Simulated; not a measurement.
Problem. These are the eigenvalues of the occupied orbitals of an atom or ion with whole-number occupations (Ry). Method: scalar-relativistic Kohn-Sham, PBE, spin-polarised, spherical densities, finite nucleus; Fermi nuclear charge, rms radius of each element as measured or else 0.836 A^(1/3) + 0.57 fm; computed with a radial shooting solver on a logarithmic mesh with Libxc functionals.

orbital  eigenvalue
1s down   -10629.85
1s up     -10629.85
2s up     -2175.788
2s down   -2175.754
2p up     -1778.771
2p down   -1778.737
3s up     -673.2897
3s down   -672.3988
3p up     -564.7848
3p down   -563.8036
3d up     -483.1312
3d down   -482.3661
4s up     -278.0842
4s down   -276.8075
4p up     -240.8172
4p down   -239.6638
4d up     -208.9392
4d down   -207.7887
4f up     -179.1075

Which element is it, and in what charge state? The configuration may be excited. Open shells, if any, are filled with parallel spins first.

Solution. Z = 100, fermium, charge +47: Fm47+ in [Kr] 4d10 4f7. The list shows which subshells hold electrons but not how many an open one holds; the 1s level, -5314.9 hartree, gives Z - s = 103.1 by -(Z - s)^2/2, which with screening and relativity narrows Z to a few neighbours, and the depths of the outer levels then fix element, charge and occupations together.

The run behind this took 0.23 s of wall time on one thread (processor not recorded).
